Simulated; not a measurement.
Values are calculated unless marked as measured or tabulated.
Neutral californium, 98 electrons, occupied as [Rn] 5f10 7s1 6d1 (not the ground configuration). Level of theory: Dirac Kohn-Sham, exchange-only B88, spin-unpolarised, spherical densities, finite nucleus; open shells fill j = l - 1/2 first; Fermi nuclear charge, rms radius 5.84 fm (estimated from 0.836 A^(1/3) + 0.57 fm) (a radial shooting solver on a logarithmic mesh with Libxc functionals).

Spin-orbit splittings of the eigenvalues, e(l+1/2) - e(l-1/2), with zeta = 2 splitting/(2l+1) and mean radii in bohr:

shell  occ.  splitting (eV)  zeta (eV)  <r> j=l-1/2  <r> j=l+1/2
2p        6            5267       3511      0.04100      0.05208
3p        6            1234      822.4       0.1249       0.1448
3d       10           240.7      96.27       0.1244       0.1301
4p        6           331.8      221.2       0.2858       0.3240
4d       10           59.54      23.82       0.3183       0.3293
4f       14           16.32      4.662       0.3132       0.3185
5p        6           84.37      56.25       0.6088       0.6896
5d       10           12.53      5.014       0.7581       0.7860
5f       10           1.595     0.4557        1.194        1.257
6p        6           12.78      8.523        1.465        1.754
6d        1          0.2822     0.1129        4.425        6.056
7p        0          0.4167     0.2778        6.089        7.855

The run behind this took 0.35 s of wall time on one thread (processor not recorded).
